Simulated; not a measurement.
Reactions of `C[CH]([GaH2])O[SiH2][GeH3]`.

Computed with an electronic-structure code on PBE0-D4/def2-TZVP structures; ΔE is electronic, products minus reactants. CCSD(T)/CBS adds triple-zeta CCSD(T) − MP2 to the extrapolated MP2 energy (def2 sets, frozen cores). This one scheme is used for every species. For Ga, Ge outer-core shells are correlated without core-valence functions, which leaves a few kJ/mol of doubt a bond. Scalar relativity is left out up to krypton. Each species was taken in one conformer, which may not be the lowest. Close contacts that the SMILES don't draw, and that count in the energies: O···Ga 2.40 Å in `C[CH]([GaH2])O[SiH2][GeH3]`; Ga···O 2.32 Å in `C[CH](O)[GaH2]`.

```json
{"reaction": "`C[CH]([GaH2])O[SiH2][GeH3]` + NH₃ → `N[SiH2][GeH3]` + `C[CH](O)[GaH2]`", "CCSD(T)/CBS(def2) (kJ/mol)": "48"}
{"reaction": "`C[CH]([GaH2])O[SiH2][GeH3]` + CH₃SH → `CS[SiH2][GeH3]` + `C[CH](O)[GaH2]`", "CCSD(T)/CBS(def2) (kJ/mol)": "27"}
{"reaction": "`C[CH]([GaH2])O[SiH2][GeH3]` + H₂ → `[SiH3][GeH3]` + `C[CH](O)[GaH2]`", "CCSD(T)/CBS(def2) (kJ/mol)": "65"}
{"reaction": "`C[CH]([GaH2])O[SiH2][GeH3]` + H–F → `F[SiH2][GeH3]` + `C[CH](O)[GaH2]`", "CCSD(T)/CBS(def2) (kJ/mol)": "?"}
```

Task: Fill in the missing values. (Estimate.)

Result: The calculation gave: `C[CH]([GaH2])O[SiH2][GeH3]` + H–F → `F[SiH2][GeH3]` + `C[CH](O)[GaH2]`: -32.2 kJ/mol.

Largest T1 diagnostic: 0.013, for `C[CH](O)[GaH2]`.

Wall times of runs on species here: PBE0-D4/def2-TZVP vibrational analysis (9 runs), 0.15 s to 2.5 min each. They ran on 2 to 4 threads of various AMD EPYC, Arm Neoverse and Intel Xeon processors (where recorded), plus one NVIDIA H100 GPU for one of the runs. Some shared hosts and GPUs; development build.
